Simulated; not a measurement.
Values are calculated unless marked as measured or tabulated.
All-electron atom: Rb3+ in [Ar] 3d10 4s1 4p4 5p1 (not the ground configuration). Level of theory: Dirac Kohn-Sham, PBE, spin-unpolarised, spherical densities, finite nucleus; open shells fill j = l - 1/2 first; Fermi nuclear charge, rms radius 4.2036 fm (a radial shooting solver on a logarithmic mesh with Libxc functionals).

Spin-orbit splittings of the eigenvalues, e(l+1/2) - e(l-1/2), with zeta = 2 splitting/(2l+1) and mean radii in bohr:

| shell | occ. | splitting (eV) | zeta (eV) | <r> j=l-1/2 | <r> j=l+1/2 |
|---|---|---|---|---|---|
| 2p | 6 | 60.80 | 40.53 | 0.1522 | 0.1563 |
| 3p | 6 | 9.156 | 6.104 | 0.5108 | 0.5212 |
| 3d | 10 | 1.561 | 0.6244 | 0.5203 | 0.5240 |
| 4p | 4 | 1.173 | 0.7818 | 1.506 | 1.531 |
| 4d | 0 | 0.1254 | 0.05015 | 2.044 | 2.053 |
| 5p | 1 | 0.2464 | 0.1643 | 3.551 | 3.592 |

Cost: the run behind this took 0.15 s (wall time) on one thread (processor not recorded).
